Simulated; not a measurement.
Molecule: C$_{2}$HClF$_{3}$, net charge 0, doublet state. It need not be the lowest isomer of its formula. SMILES: FC(F)(F)[CH]Cl
Geometry from a B3LYP-D3(BJ)/def2-TZVP optimisation:
```
C
F 1 1.3461
F 1 1.3495 2 107.78
F 1 1.3502 2 107.71 3 -114.46
C 1 1.4847 2 109.43 4 -122.75
H 5 1.0772 1 120.90 2 1.49
Cl 5 1.6848 6 119.33 1 -179.14
```
Charge 0, spin multiplicity 2.

Wanted: atomisation energy (electronic, to ground-state atoms), in kcal/mol. Cores are frozen in the correlated levels unless marked. UHF or UKS for open shells. No spin-orbit coupling. No relativistic terms. The coupled-cluster limit lacks core correlation, which all-electron functionals hold. CBS(X,Y): correlation extrapolated as X^-3; Hartree-Fock from the larger set. The bracket is a focal-point correction in the basis named.

```tsv
level	program	atomisation energy (kcal/mol)
HF/STO-3G	unnamed code	419.9
HF/6-31G*	unnamed code	422.6
PBE/def2-TZVPD	unnamed code	660.3
revPBE-D4/def2-TZVPD	unnamed code + dftd4	636.0
```

**Question.** Estimate the value at RI-MP2/CBS(cc-pV(T+d)Z,cc-pV(Q+d)Z)+[CCSD(T)-MP2]/cc-pV(T+d)Z as computed with an electronic-structure code.

**Answer.** 625.4 kcal/mol
